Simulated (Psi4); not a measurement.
C2F3, charge +1, singlet, at a GFN2-xTB geometry (a state made from the parent by changing its charge); Psi4 1.11 with M06-2X/6-311G**.

The Psi4 input:
```
memory 2 GB

molecule mol {
1 1
  F     1.155346   -0.278591    1.659219
  C     0.647915   -0.219460    0.549129
  C    -0.304793    0.090071   -0.337742
  F    -0.229139    1.148363   -1.060218
  F    -1.154955   -0.783512   -0.739925
}

set basis 6-311g**
set reference rks

energy('m06-2x')
print_variables()
```

The log (banner, timings and long lists left out):

```
   => Loading Basis Set <=

    Name: 6-311G**
    Role: ORBITAL
    Keyword: BASIS

         ---------------------------------------------------------
                                   SCF
               by Justin Turney, Rob Parrish, Andy Simmonett
                          and Daniel G. A. Smith
                              RKS Reference
         ---------------------------------------------------------

  ==> Geometry <==

    Molecular point group: c1
    Full point group: C1

    Geometry (in Angstrom), charge = 1, multiplicity = 1:

       Center              X                  Y                   Z               Mass
    ------------   -----------------  -----------------  -----------------  -----------------
         F            1.158165706599    -0.279654448781     1.660955978868    18.998403162730
         C            0.650734706599    -0.220523448781     0.550865978868    12.000000000000
         C           -0.301973293401     0.089007551219    -0.336005021132    12.000000000000
         F           -0.226319293401     1.147299551219    -1.058481021132    18.998403162730
         F           -1.152135293401    -0.784575448781    -0.738188021132    18.998403162730

  Running in c1 symmetry.

  Rotational constants: A =      0.37257  B =      0.11939  C =      0.09108 [cm^-1]
  Rotational constants: A =  11169.51130  B =   3579.28895  C =   2730.49449 [MHz]
  Nuclear repulsion =  163.798008827656389

  Charge       = 1
  Multiplicity = 1
  Electrons    = 38
  Nalpha       = 19
  Nbeta        = 19

  ==> Algorithm <==

  SCF Algorithm Type is DF.
  DIIS enabled.
  MOM disabled.
  Fractional occupation disabled.
  Guess Type is SAD.
  Energy threshold   = 1.00e-06
  Density threshold  = 1.00e-06
  Integral threshold = 1.00e-12

  ==> Primary Basis <==

  Basis Set: 6-311G**
    Blend: 6-311G**
    Number of shells: 40
    Number of basis functions: 90
    Number of Cartesian functions: 95
    Spherical Harmonics?: true
    Max angular momentum: 2

  ==> DFT Potential <==

   => LibXC <=

    Version 7.1.2
    S. Lehtola, C. Steigemann, M. J. T. Oliveira, and M. A. L. Marques,  SoftwareX 7, 1–5 (2018) (10.1016/j.softx.2017.11.002)

   => Composite Functional: M06-2X <=

    Hybrid M06-2X Meta-GGA XC Functional  (10.1007/s00214-007-0310-x)
    Y. Zhao and D. G. Truhlar,  Theor. Chem. Acc., 120, 215, 2008

    Deriv               =              1
    GGA                 =           TRUE
    Meta                =           TRUE

    Exchange Hybrid     =           TRUE
    MP2 Hybrid          =          FALSE

   => Exchange Functionals <=

    1.0000   XC_HYB_MGGA_X_M06_2X

   => Exact (HF) Exchange <=

    0.5400               HF

   => Correlation Functionals <=

    1.0000   XC_MGGA_C_M06_2X

   => LibXC Density Thresholds  <==

    XC_MGGA_C_M06_2X:  1.00E-12
    XC_HYB_MGGA_X_M06_2X:  1.00E-15

   => Molecular Quadrature <=

    Radial Scheme          =       TREUTLER
    Pruning Scheme         =           NONE
    Nuclear Scheme         =       TREUTLER

    Blocking Scheme        =         OCTREE
    BS radius alpha        =              1
    Pruning alpha          =              1
    Radial Points          =             75
    Spherical Points       =            302
    Total Points           =         107861
    Total Blocks           =            880
    Max Points             =            255
    Max Functions          =             85
    Weights Tolerance      =       1.00E-15

   => Loading Basis Set <=

    Name: (6-311G** AUX)
    Role: JKFIT
    Keyword: DF_BASIS_SCF

  ==> Integral Setup <==

  SCF_SUBTYPE=INCORE selected. In-core MEM_DF algorithm will be used.
  Using in-core AOs.

  ==> MemDFJK: Density-Fitted J/K Matrices <==

    J tasked:                   Yes
    K tasked:                   Yes
    wK tasked:                   No
    Algorithm:                 Core
    Schwarz Cutoff:           1E-12
    Mask sparsity (%):       7.7037
    Fitting Condition:        1E-10

   => Auxiliary Basis Set <=

  Basis Set: (6-311G** AUX)
    Blend: CC-PVTZ-JKFIT
    Number of shells: 125
    Number of basis functions: 395
    Number of Cartesian functions: 480
    Spherical Harmonics?: true
    Max angular momentum: 4

  Minimum eigenvalue in the overlap matrix is 2.3832739185E-03.
  Reciprocal condition number of the overlap matrix is 5.5643014122E-04.
    Using symmetric orthogonalization.

  ==> Pre-Iterations <==

  SCF Guess: Superposition of Atomic Densities via on-the-fly atomic UHF (no occupation information).

   -------------------------
    Irrep   Nso     Nmo
   -------------------------
     A         90      90
   -------------------------
    Total      90      90
   -------------------------

  ==> Iterations <==

                           Total Energy        Delta E     RMS |[F,P]|

   @DF-RKS iter SAD:  -375.43995727474618   -3.75440e+02   0.00000e+00
   @DF-RKS iter   1:  -375.14059817379257    2.99359e-01   3.80294e-03 DIIS/ADIIS
   @DF-RKS iter   2:  -375.14594332806581   -5.34515e-03   3.89683e-03 DIIS/ADIIS
   @DF-RKS iter   3:  -375.18542302376534   -3.94797e-02   7.44256e-04 DIIS/ADIIS
   @DF-RKS iter   4:  -375.18676751601197   -1.34449e-03   1.33781e-04 DIIS/ADIIS
   @DF-RKS iter   5:  -375.18682313882459   -5.56228e-05   8.50015e-05 DIIS
   @DF-RKS iter   6:  -375.18684281944820   -1.96806e-05   2.32682e-05 DIIS
   @DF-RKS iter   7:  -375.18684524924146   -2.42979e-06   5.33894e-06 DIIS
   @DF-RKS iter   8:  -375.18684538951868   -1.40277e-07   2.93195e-06 DIIS
   @DF-RKS iter   9:  -375.18684542744757   -3.79289e-08   5.61214e-07 DIIS
  Energy and wave function converged.

  ==> Post-Iterations <==

   Electrons on quadrature grid:
      Ntotal   =   37.9999906575 ; deviation = -9.343e-06

    Orbital Energies [Eh]
    ---------------------

    Doubly Occupied:

[...]
      19A     -0.640824

    Virtual:

[...]
    Final Occupation by Irrep:
              A
    DOCC [    19 ]
    NA   [    19 ]
    NB   [    19 ]

  @DF-RKS Final Energy:  -375.18684542744757

   => Energetics <=

    Nuclear Repulsion Energy =            163.7980088276563890
    One-Electron Energy =                -832.4230008096139954
    Two-Electron Energy =                 313.4680354976406420
    DFT Exchange-Correlation Energy =     -20.0298889431306542
    Empirical Dispersion Energy =           0.0000000000000000
    VV10 Nonlocal Energy =                  0.0000000000000000
    Total Energy =                       -375.1868454274475653

Computation Completed

Properties will be evaluated at   0.000000,   0.000000,   0.000000 [a0]

Properties computed using the SCF density matrix

 Multipole Moments:

 ------------------------------------------------------------------------------------
     Multipole            Electronic (a.u.)      Nuclear  (a.u.)        Total (a.u.)
 ------------------------------------------------------------------------------------

 L = 1.  Multiply by 2.5417464519 to convert [e a0] to [Debye]
 Dipole X            :          0.3248764            0.2078105            0.5326868
 Dipole Y            :         -0.0518359           -0.0783641           -0.1302000
 Dipole Z            :          0.6264244            0.1280255            0.7544499
 Magnitude           :                                                    0.9326853

 ------------------------------------------------------------------------------------

  Variable Map:
  ----------------------------------------------------------------------------
[...]
  Array Variable Map:
  ----------------------------------------------------------------------------
[...]
[...]
```
